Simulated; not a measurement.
**Nudged elastic band run: As2BH6NO**

Input file:

```yaml
crystal:
  periodic: [false, false, false]
  atoms:
    - { symbol: O, position_ang: [-1.112508, 0.838463, 1.682152] }
    - { symbol: B, position_ang: [-0.538794, 0.107734, 0.666969] }
    - { symbol: As, position_ang: [-0.894195, -1.939131, 0.730792] }
    - { symbol: "N", position_ang: [0.161355, 0.71238, -0.417758] }
    - { symbol: As, position_ang: [0.888457, -0.233586, -1.87072] }
    - { symbol: H, position_ang: [-1.014478, 1.802829, 1.567542] }
    - { symbol: H, position_ang: [-0.928818, -1.951358, 2.267924] }
    - { symbol: H, position_ang: [0.594382, -2.329464, 0.694595] }
    - { symbol: H, position_ang: [0.276798, 1.731753, -0.439166] }
    - { symbol: H, position_ang: [0.371404, 0.719458, -2.976519] }
    - { symbol: H, position_ang: [2.261596, 0.483923, -1.885312] }
basis:
  gaussian: { orbitals: def2-SVP }
hamiltonian:
  xc: pbe
neb:
  order_check: false
  images: 7
  f_tol: 0.05
  max_iterations: 60
  final_atoms:
    - { symbol: O, position_ang: [-0.91277955, 1.17157232, 1.5079766] }
    - { symbol: B, position_ang: [-0.45262009, 0.26279101, 0.57970503] }
    - { symbol: As, position_ang: [-0.8605756, -1.7853772, 0.7097584] }
    - { symbol: "N", position_ang: [0.24569321, 0.78024667, -0.54431194] }
    - { symbol: As, position_ang: [0.9079715, -0.24459853, -1.96330467] }
    - { symbol: H, position_ang: [-1.33695916, 0.73923351, 2.26768458] }
    - { symbol: H, position_ang: [-1.17729202, -1.69907557, 2.22030048] }
    - { symbol: H, position_ang: [0.60427381, -2.16568207, 0.99180634] }
    - { symbol: H, position_ang: [0.38534548, 1.79614068, -0.57756241] }
    - { symbol: H, position_ang: [0.3702653, 0.64462427, -3.11089794] }
    - { symbol: H, position_ang: [2.29187611, 0.44312591, -2.06065547] }
  initial_path:
    images:
      - { positions_ang: [[-1.112508, 0.838463, 1.682152], [-0.538794, 0.107734, 0.666969], [-0.894195, -1.939131, 0.730792], [0.161355, 0.71238, -0.417758], [0.888457, -0.233586, -1.87072], [-1.014478, 1.802829, 1.567542], [-0.928818, -1.951358, 2.267924], [0.594382, -2.329464, 0.694595], [0.276798, 1.731753, -0.439166], [0.371404, 0.719458, -2.976519], [2.261596, 0.483923, -1.885312]] }
      - { positions_ang: [[-0.98324022, 0.91193307, 1.67944244], [-0.57096807, 0.10210661, 0.67455298], [-0.92245396, -1.90917217, 0.88281365], [0.00142334, 0.6319932, -0.51388846], [0.95213493, -0.2409742, -1.75211331], [-0.88772561, 1.84649725, 1.48477376], [-0.55390615, -1.96612967, 2.12081256], [0.25080381, -2.34928024, 0.49716937], [0.07533228, 1.65813092, -0.54565398], [0.53285587, 0.65805492, -2.91513036], [2.17094278, 0.59984132, -1.59227965]] }
      - { positions_ang: [[-0.85397244, 0.98540315, 1.67673289], [-0.60314213, 0.09647922, 0.68213695], [-0.95071292, -1.87921335, 1.03483531], [-0.15850831, 0.5516064, -0.61001892], [1.01581285, -0.24836239, -1.63350662], [-0.76097322, 1.8901655, 1.40200551], [-0.1789943, -1.98090134, 1.97370112], [-0.09277438, -2.36909649, 0.29974374], [-0.12613344, 1.58450883, -0.65214196], [0.69430775, 0.59665185, -2.85374173], [2.08028955, 0.71575963, -1.2992473]] }
      - { positions_ang: [[-0.72470467, 1.05887322, 1.67402333], [-0.6353162, 0.09085183, 0.68972093], [-0.97897188, -1.84925452, 1.18685696], [-0.31843997, 0.47121959, -0.70614938], [1.07949078, -0.25575059, -1.51489993], [-0.63422083, 1.93383376, 1.31923727], [0.19591755, -1.99567301, 1.82658968], [-0.43635257, -2.38891273, 0.10231811], [-0.32759916, 1.51088675, -0.75862993], [0.85575962, 0.53524877, -2.79235309], [1.98963633, 0.83167795, -1.00621496]] }
      - { positions_ang: [[-0.59543689, 1.13234329, 1.67131377], [-0.66749026, 0.08522444, 0.6973049], [-1.00723084, -1.8192957, 1.33887861], [-0.47837163, 0.39083279, -0.80227983], [1.14316871, -0.26313879, -1.39629324], [-0.50746844, 1.97750201, 1.23646903], [0.5708294, -2.01044469, 1.67947824], [-0.77993076, -2.40872898, -0.09510751], [-0.52906489, 1.43726466, -0.86511791], [1.0172115, 0.47384569, -2.73096445], [1.8989831, 0.94759626, -0.71318261]] }
      - { positions_ang: [[-0.67477255, 1.14215055, 1.63047948], [-0.61377272, 0.12961608, 0.66790494], [-0.97056703, -1.81081607, 1.18159856], [-0.29735542, 0.48818626, -0.73778786], [1.08436941, -0.25850372, -1.5380461], [-0.71484112, 1.66793488, 1.49427291], [0.13379904, -1.93260241, 1.8146838], [-0.43387962, -2.34796725, 0.17662095], [-0.30046229, 1.52698367, -0.79322904], [0.85547495, 0.51654034, -2.82594782], [1.99720636, 0.82147867, -1.05005082]] }
      - { positions_ang: [[-0.75410822, 1.15195781, 1.58964518], [-0.56005517, 0.17400773, 0.63850497], [-0.93390322, -1.80233645, 1.0243185], [-0.11633921, 0.58553973, -0.67329589], [1.02557011, -0.25386866, -1.67979895], [-0.9222138, 1.35836776, 1.7520768], [-0.30323131, -1.85476013, 1.94988936], [-0.08782848, -2.28720552, 0.44834941], [-0.0718597, 1.61670267, -0.72134016], [0.6937384, 0.55923498, -2.92093119], [2.09542961, 0.69536108, -1.38691904]] }
      - { positions_ang: [[-0.83344388, 1.16176507, 1.54881089], [-0.50633763, 0.21839937, 0.609105], [-0.89723941, -1.79385682, 0.86703845], [0.064677, 0.6828932, -0.60880391], [0.9667708, -0.2492336, -1.82155181], [-1.12958648, 1.04880064, 2.00988069], [-0.74026167, -1.77691785, 2.08509492], [0.25822267, -2.22644379, 0.72007788], [0.15674289, 1.70642167, -0.64945128], [0.53200185, 0.60192962, -3.01591456], [2.19365286, 0.5692435, -1.72378726]] }
      - { positions_ang: [[-0.91277955, 1.17157232, 1.5079766], [-0.45262009, 0.26279101, 0.57970503], [-0.8605756, -1.7853772, 0.7097584], [0.24569321, 0.78024667, -0.54431194], [0.9079715, -0.24459853, -1.96330467], [-1.33695916, 0.73923351, 2.26768458], [-1.17729202, -1.69907557, 2.22030048], [0.60427381, -2.16568207, 0.99180634], [0.38534548, 1.79614068, -0.57756241], [0.3702653, 0.64462427, -3.11089794], [2.29187611, 0.44312591, -2.06065547]] }
```

Launched with:

```bash
$ dft run input.yaml --threads 2 --pin off --max-ram 3072MiB --backend cpu --events-out ev --progress --plain --runs-dir out
```

Output, in part (warnings, iteration lines, the closing report on the highest movable image, with atoms numbered from 0):

```
NEB end point (image 0): max|allowed force component| = 5.885e-3 eV/Å (the criterion of neb.relax_end_points is 1.000e-2)
NEB end point (image 8): max|allowed force component| = 6.298e-3 eV/Å (the criterion of neb.relax_end_points is 1.000e-2)
NEB iter   1: max|band force component| = 4.878e2 eV/Å  barrier→ = 100.2699 eV  barrier← = 100.3510 eV  Δτ_max = 0.2000 Å  (260 SCF iters)
NEB iter   2: max|band force component| = 1.773e2 eV/Å  barrier→ = 38.3849 eV  barrier← = 38.4659 eV  Δτ_max = 0.2000 Å  (234 SCF iters)
NEB iter   3: max|band force component| = 1.057e2 eV/Å  barrier→ = 20.5940 eV  barrier← = 20.6751 eV  Δτ_max = 0.2000 Å  (231 SCF iters)
NEB iter   4: max|band force component| = 4.548e1 eV/Å  barrier→ = 8.8097 eV  barrier← = 8.8907 eV  Δτ_max = 0.1993 Å  (233 SCF iters)
NEB iter   5: max|band force component| = 2.300e1 eV/Å  barrier→ = 3.9292 eV  barrier← = 4.0102 eV  Δτ_max = 0.2000 Å  (230 SCF iters)
NEB iter   6: max|band force component| = 1.077e1 eV/Å  barrier→ = 1.6906 eV  barrier← = 1.7717 eV  Δτ_max = 0.1995 Å  (208 SCF iters)
NEB iter   7: max|band force component| = 4.712e0 eV/Å  barrier→ = 0.9011 eV  barrier← = 0.9822 eV  Δτ_max = 0.1999 Å  (220 SCF iters)
NEB iter   8: max|band force component| = 1.844e0 eV/Å  barrier→ = 0.6579 eV  barrier← = 0.7390 eV  Δτ_max = 0.2000 Å  (209 SCF iters)
NEB iter   9: max|band force component| = 1.545e0 eV/Å  barrier→ = 0.5599 eV  barrier← = 0.6410 eV  Δτ_max = 0.2000 Å  (209 SCF iters)
NEB iter  10: max|band force component| = 1.087e0 eV/Å  barrier→ = 0.5338 eV  barrier← = 0.6149 eV  Δτ_max = 0.1999 Å  (205 SCF iters)
NEB iter  11: max|band force component| = 1.776e0 eV/Å  barrier→ = 0.4570 eV  barrier← = 0.5381 eV  Δτ_max = 0.1032 Å  (211 SCF iters)
NEB iter  12: max|band force component| = 1.612e0 eV/Å  barrier→ = 0.3998 eV  barrier← = 0.4809 eV  Δτ_max = 0.1044 Å  (206 SCF iters)
NEB iter  13: max|band force component| = 1.537e0 eV/Å  barrier→ = 0.3833 eV  barrier← = 0.4643 eV  Δτ_max = 0.1002 Å  (208 SCF iters)
NEB iter  14: max|band force component| = 8.730e-1 eV/Å  barrier→ = 0.3151 eV  barrier← = 0.3962 eV  Δτ_max = 0.1951 Å  (206 SCF iters)
NEB iter  15: max|band force component| = 1.150e0 eV/Å  barrier→ = 0.3392 eV  barrier← = 0.4203 eV  Δτ_max = 0.1902 Å  (219 SCF iters)
NEB iter  16: max|band force component| = 1.261e0 eV/Å  barrier→ = 0.3680 eV  barrier← = 0.4491 eV  Δτ_max = 0.1995 Å  (218 SCF iters)
NEB iter  17: max|band force component| = 9.249e-1 eV/Å  barrier→ = 0.2968 eV  barrier← = 0.3779 eV  Δτ_max = 0.1595 Å  (210 SCF iters)
NEB iter  18: max|band force component| = 7.943e-1 eV/Å  barrier→ = 0.2733 eV  barrier← = 0.3544 eV  Δτ_max = 0.1030 Å  (208 SCF iters)
NEB iter  19: max|band force component| = 5.839e-1 eV/Å  barrier→ = 0.2791 eV  barrier← = 0.3602 eV  Δτ_max = 0.0576 Å  (209 SCF iters)
NEB iter  20: max|band force component| = 2.772e-1 eV/Å  barrier→ = 0.2781 eV  barrier← = 0.3591 eV  CI = image 3  Δτ_max = 0.1619 Å  (205 SCF iters)
NEB iter  21: max|band force component| = 3.512e-1 eV/Å  barrier→ = 0.2914 eV  barrier← = 0.3724 eV  CI = image 3  Δτ_max = 0.0777 Å  (214 SCF iters)
NEB iter  22: max|band force component| = 2.183e-1 eV/Å  barrier→ = 0.2856 eV  barrier← = 0.3667 eV  CI = image 3  Δτ_max = 0.0813 Å  (205 SCF iters)
NEB iter  23: max|band force component| = 1.269e-1 eV/Å  barrier→ = 0.2847 eV  barrier← = 0.3658 eV  CI = image 3  Δτ_max = 0.0828 Å  (210 SCF iters)
NEB iter  24: max|band force component| = 1.023e-1 eV/Å  barrier→ = 0.2841 eV  barrier← = 0.3652 eV  CI = image 3  Δτ_max = 0.0401 Å  (209 SCF iters)
NEB iter  25: max|band force component| = 8.183e-2 eV/Å  barrier→ = 0.2839 eV  barrier← = 0.3649 eV  CI = image 3  Δτ_max = 0.0162 Å  (203 SCF iters)
NEB iter  26: max|band force component| = 7.360e-2 eV/Å  barrier→ = 0.2837 eV  barrier← = 0.3648 eV  CI = image 3  Δτ_max = 0.0200 Å  (201 SCF iters)
NEB iter  27: max|band force component| = 3.523e-2 eV/Å  barrier→ = 0.2836 eV  barrier← = 0.3647 eV  CI = image 3  Δτ_max = 0.0000 Å  (410 SCF iters)
Total energy: -125953.91495675 eV, -4628.7210000305 hartree
Atom 0 at    -0.813869     1.083271     1.730448 Å, force     0.000484     0.001751     0.008421 eV/Å
Atom 1 at    -0.452471     0.204914     0.711793 Å, force    -0.010110     0.001671     0.010499 eV/Å
Atom 2 at    -1.007010    -1.793778     0.910225 Å, force    -0.000038     0.005299    -0.005674 eV/Å
Atom 3 at     0.230982     0.707263    -0.423530 Å, force     0.002184     0.003230    -0.004809 eV/Å
Atom 4 at     0.848535    -0.284496    -1.901579 Å, force    -0.000270    -0.005019    -0.005538 eV/Å
Atom 5 at    -1.669054     1.527535     1.611579 Å, force     0.005435    -0.007739    -0.007116 eV/Å
Atom 6 at    -0.481560    -1.847619     2.352982 Å, force    -0.001371     0.000499     0.003063 eV/Å
Atom 7 at     0.275749    -2.413620     0.332795 Å, force     0.002930    -0.000309     0.000415 eV/Å
Atom 8 at     0.430467     1.714948    -0.424040 Å, force     0.000028    -0.000795     0.000460 eV/Å
Atom 9 at     0.418522     0.749939    -2.969633 Å, force     0.000621    -0.000002     0.001077 eV/Å
Atom 10 at     2.284908     0.294644    -1.910541 Å, force     0.000106     0.001415    -0.000797 eV/Å
Dipole moment:     0.031308     0.500288    -0.326104 e Å
```

The forces met the threshold. A vibrational analysis at the climbing image gives one clearly imaginary mode, 506i cm⁻¹: a first-order saddle point.

Final band (atoms are numbered from 1 in the order of the input):

```tsv
image	path coordinate (Å)	energy (eV)	dihedral H6–O1–B2–As3 (°)
0	0.00	0.000	-173
1	0.47	0.007	-170
2	0.94	0.126	-137
3	1.41	0.284	-91
4	1.84	0.154	-50
5	2.26	-0.018	-11
6	2.68	-0.062	5
7	3.11	-0.076	7
8	3.53	-0.081	7
```

Time of the run: 5.9 min on 2 threads of AMD EPYC 9R14 (Zen 4), with other jobs on the host, peak memory 0.23 GiB.
